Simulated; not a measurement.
The numbers below are computed, except where a source is named.
The francium anion Fr- inside a hard spherical wall (all orbitals vanish at R), configuration held at [Rn] 7s2 and not refilled when levels cross. Code: a radial shooting solver on a logarithmic mesh with Libxc functionals. Model: scalar-relativistic Kohn-Sham, LDA (Slater exchange, Perdew-Wang correlation), spin-polarised, spherical densities, finite nucleus; Fermi nuclear charge, rms radius 5.6951 fm. Eigenvalues in eV for spin up, with the zero of energy where the potential of the charges vanishes at infinity; a dash marks a level that is unbound or too diffuse for the functional's potential to be trusted. A positive occupied level is held by the wall or, in an anion where self-interaction has pushed it up, behind a barrier. The pressure on the wall is -dE/dV.

R (bohr)  E (hartree)  kinetic (hartree)    e(5d)    e(6s)   e(6p)   e(7s)  e(7p, empty)  e(6d, empty)  pressure (GPa)
20        -24235.9630          27869.797  -53.917  -24.860  -8.562   0.713         1.600         2.071         0.00130
15        -24235.9596          27869.814  -53.586  -24.530  -8.237   0.947         2.094         2.701          0.0167
12        -24235.9495          27869.857  -53.028  -23.975  -7.696   1.382         2.870         3.447           0.101
6         -24235.6219          27871.037  -48.349  -19.562  -3.578   7.911        13.475         9.546            16.2
3         -24228.3707          27896.684  -20.022    5.209  24.745  81.502        106.41        52.958            2860
2         -24193.7806          28008.037   33.919   80.914  120.92  303.04        356.27        181.55           50900
1.5       -24101.4733          28278.794   130.25   267.50  340.61  730.57        817.08        434.73          365000

Run times: 7 timed runs behind this needed 0.35 to 0.38 s of wall time each (median 0.36 s), on one thread (processor not recorded).
